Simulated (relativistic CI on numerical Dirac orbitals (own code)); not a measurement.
## Sensitivity of the levels of Md LXVI to α and to the nuclear radius

Computed by Dirac-Coulomb-Breit CI, orbitals from a KLI potential per configuration, derivatives by finite differences, unscaled Slater integrals, QED left out (own radial code, finite nucleus).

Configuration list (outside the closed core [Ar] 3d10): 4s2 4p6, 4s2 4p5 4d, 4s2 4p5 4f, 4s 4p6 4d, 4s 4p6 4f, 4p6 4d2, 4p5 4d3, 4p5 4d2 4f. Double excitations out of closed p, d and f shells are left out; levels of such configurations are missing from the list, as are those of other unlisted configurations, and high levels can miss mixing partners.

With x = (α/α₀)² − 1 an excitation energy changes as ω = ω₀ + qx; K = 2q/ω₀ is the relative enhancement. Terms are leading LS components, so labels can repeat. The field-shift factor is F = δν/δ⟨r²⟩ for the transition from the lowest level.

Lowest level 4s2 4p6 1S_0.

```csv
Level,ω₀ (cm⁻¹),q (cm⁻¹),K,F (GHz/fm²)
4s2 4p5 4d 3P°_0,2008887,171800,0.171,130
4s2 4p5 4d 3P°_1,2085258,186400,0.179,134
4s2 4p5 4d 3F°_3,2103912,172600,0.164,125
4s2 4p5 4d 3D°_2,2123563,174200,0.164,131
4s2 4p5 4d 3F°_4,2851028,1.002e+06,0.703,228
4s2 4p5 4d 1D°_2,2883662,1.003e+06,0.696,238
4s2 4p5 4d 3D°_3,2950279,1.003e+06,0.68,242
4s2 4p5 4d 1P°_1,3174027,1.029e+06,0.648,217
4s2 4p5 4f 3D_1,5281426,1.05e+06,0.398,249
4s2 4p5 4f 3G_4,5353368,1.021e+06,0.382,429
4s2 4p5 4f 3D_2,5356553,1.051e+06,0.392,339
4s2 4p5 4f 3F_3,5396503,1.026e+06,0.38,425
4s2 4p5 4f 3G_5,5569680,1.252e+06,0.45,467
4s2 4p5 4f 1F_3,5609484,1.265e+06,0.451,416
4s2 4p5 4f 3F_4,5656072,1.257e+06,0.444,470
4s2 4p5 4f 1D_2,5663033,1.259e+06,0.445,430
4s2 4p5 4d 3F°_2,6170981,6.381e+06,2.07,-5440
4s2 4p5 4d 3D°_1,6412815,6.37e+06,1.99,-5390
4s2 4p5 4d 3P°_2,6975044,7.219e+06,2.07,-5320
4s2 4p5 4d 3F°_3,7007236,7.217e+06,2.06,-5330
4s 4p6 4d 3D_1,7860446,6.807e+06,1.73,-35400
4s 4p6 4d 3D_2,7903031,6.831e+06,1.73,-35500
4s 4p6 4d 3D_3,8632041,7.653e+06,1.77,-35000
```

At this charge energies of transitions that change n are usually good to better than 1 %, and those within a shell (Δn = 0) to a few per cent.
